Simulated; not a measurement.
This geometry of CH6Al2O (10 atoms, charge 0, multiplicity 1) is a first-order saddle point.

These are results of an electronic-structure code, RKS B3LYP/6-31G*, not measurements.

```xyz
10
Properties=species:S:1:pos:R:3
C -1.250 -0.250 -1.263
Al 0.285 -0.332 -0.024
O 1.356 -1.686 -0.099
Al 0.908 1.400 1.816
H -2.144 -0.684 -0.793
H -1.503 0.785 -1.524
H -1.081 -0.799 -2.199
H 1.221 -2.387 -0.752
H 2.163 1.225 2.790
H 0.045 2.729 2.049
```

(1) Which two structures does it join? (They come from a converged band through this point; their orientation in space is the band's.)

(2) How far does it lie above each of them?

Answers

(1) No bond is made or broken. The dihedral O3–Al2–Al4–H10 goes from 90 to -90°.

Initial state:

```xyz
10
Properties=species:S:1:pos:R:3
C -1.170 -0.254 -1.364
Al 0.220 -0.332 0.037
O 1.135 -1.786 0.231
Al 0.916 1.484 1.748
H -2.055 -0.836 -1.066
H -1.511 0.770 -1.560
H -0.820 -0.673 -2.317
H 0.993 -2.552 -0.340
H 0.225 1.625 3.185
H 2.067 2.555 1.446
```

Final state:

```xyz
10
Properties=species:S:1:pos:R:3
C -1.168 -0.251 -1.368
Al 0.200 -0.338 0.055
O 1.075 -1.811 0.285
Al 0.945 1.497 1.724
H -1.953 -1.005 -1.214
H -1.662 0.727 -1.418
H -0.729 -0.446 -2.356
H 0.912 -2.591 -0.261
H 2.116 2.537 1.393
H 0.265 1.682 3.161
```

(2) 1.2 kcal/mol above the first and 1.2 kcal/mol above the second. This is the barrier of this one path; another mechanism may lie lower.

The run took 16 min on 1 thread of Intel(R) Xeon(R) Processor @ 2.50GHz (Skylake/Cascade Lake) (shared host), peak memory 0.17 GiB.
